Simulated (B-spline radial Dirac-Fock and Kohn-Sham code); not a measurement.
## Binding energies of Bh⁴⁺

System: the Bh⁴⁺ ion, configuration 1s2 2s2 2p6 3s2 3p6 3d10 4s2 4p6 4d10 4f14 5s2 5p6 5d10 5f14 6s2 6p6 6d3 (predicted ground configuration); nuclear rms radius 5.9733 fm (A = 270).

The run's input, task.json:

```json
{"items": [{
  "Z": 107,
  "q": 4,
  "cfg": [[1, 0, 2], [2, 0, 2], [2, 1, 6], [3, 0, 2], [3, 1, 6], [3, 2, 10], [4, 0, 2], [4, 1, 6], [4, 2, 10], [4, 3, 14], [5, 0, 2], [5, 1, 6], [5, 2, 10], [5, 3, 14], [6, 0, 2], [6, 1, 6], [6, 2, 3]],
  "A": 270,
  "rrms": 5.9733,
  "do": ["binding"]
}]}
```

Command: `python xray_run.py task.json out`

Model: Dirac-Fock (average of configuration) total-energy differences with a finite nucleus, the Breit interaction including its frequency dependence, and self-energy and vacuum-polarisation corrections. Program: a radial atomic solver. Electron correlation is not included. Energies are counted from the vacuum level.

All terms are in eV, carry their sign (relaxation lowers the binding energy) and add up to the binding energy; ⟨r⟩ is the mean radius of the orbital in the initial state.

| subshell | −ε (Koopmans) | relaxation | Breit | QED | binding energy | ⟨r⟩ (bohr) |
| --- | --- | --- | --- | --- | --- | --- |
| K | 170282.9 | -122.80 | -828.09 | -444.96 | 168887.1 | 0.011 |
| L1 | 34096.4 | -73.15 | -112.44 | -82.01 | 33828.8 | 0.044 |
| L2 | 33065.5 | -80.54 | -187.31 | -13.99 | 32783.6 | 0.035 |
| L3 | 24668.6 | -70.23 | -85.32 | -12.05 | 24501.0 | 0.047 |
| M1 | 9144.1 | -42.65 | -23.86 | -18.85 | 9058.7 | 0.116 |
| M2 | 8663.1 | -44.80 | -39.79 | -3.77 | 8574.7 | 0.108 |
| M3 | 6638.8 | -39.14 | -16.98 | -3.52 | 6579.2 | 0.130 |
| M4 | 5903.0 | -43.55 | -16.37 | 1.10 | 5844.2 | 0.111 |
| M5 | 5539.8 | -41.88 | -10.91 | 0.28 | 5487.3 | 0.117 |
| N1 | 2621.1 | -21.54 | -6.05 | -5.28 | 2588.2 | 0.249 |
| N2 | 2391.3 | -21.95 | -10.18 | -0.94 | 2358.2 | 0.245 |
| N3 | 1819.7 | -18.94 | -3.66 | -0.92 | 1796.2 | 0.285 |
| N4 | 1462.8 | -19.59 | -3.12 | 0.33 | 1440.4 | 0.277 |
| N5 | 1365.7 | -18.79 | -1.72 | 0.12 | 1345.3 | 0.289 |
| N6 | 896.7 | -20.29 | -0.50 | 0.36 | 876.2 | 0.269 |
| N7 | 869.0 | -19.86 | 0.14 | 0.26 | 849.5 | 0.274 |
| O1 | 694.7 | -9.45 | -1.53 | -1.48 | 682.2 | 0.501 |
| O2 | 593.7 | -9.18 | -2.54 | -0.23 | ? | 0.512 |
| O3 | 438.3 | -7.37 | -0.73 | -0.22 | 430.0 | 0.593 |
| O4 | 289.5 | -6.66 | -0.49 | 0.10 | 282.4 | 0.637 |
| O5 | 266.3 | -6.19 | -0.17 | 0.05 | 260.0 | 0.664 |
| O6 | 92.33 | -4.54 | 0.11 | 0.07 | 87.98 | 0.813 |
| O7 | 88.03 | -4.31 | 0.21 | 0.06 | 83.98 | 0.833 |
| P1 | 154.6 | -2.19 | -0.31 | -0.34 | 151.7 | 1.064 |
| P2 | 118.5 | -1.92 | -0.48 | -0.04 | 116.1 | 1.144 |
| P3 | 87.63 | -1.16 | -0.10 | -0.03 | 86.34 | 1.369 |
| P4,5 | 47.31 | -0.48 | -0.01 | 0.01 | 46.84 | 1.856 |

Q: Which binding energy belongs in the row of O2?

A: 581.8 eV, the sum of the terms in that row (to rounding).

For the deepest level, K (1s), the Breit terms make up -0.490 % of the binding energy, QED -0.263 % and orbital relaxation -0.073 %.

Spin-orbit splittings: 2p 8282.6 eV, 3p 1995.5 eV, 3d 356.9 eV, 4p 562.0 eV, 4d 95.16 eV, 4f 26.70 eV, 5p 151.8 eV, 5d 22.39 eV.

Going to the tabulated ground configuration of the next ion removes an electron from P4,5 (6d), computed at 46.84 eV. NIST lists 49 ± 0.5 eV as the ionisation energy of this species (semi-empirical), +2.16 eV from the computed value. Where a p, d or f shell is open in either ion the computed value averages over both j values and all terms, while the table refers to the lowest levels; that difference holds spin-orbit splitting (largest in heavy or highly charged ions), term energies where several electrons share open shells, and correlation, and it can reach 10 % or more.
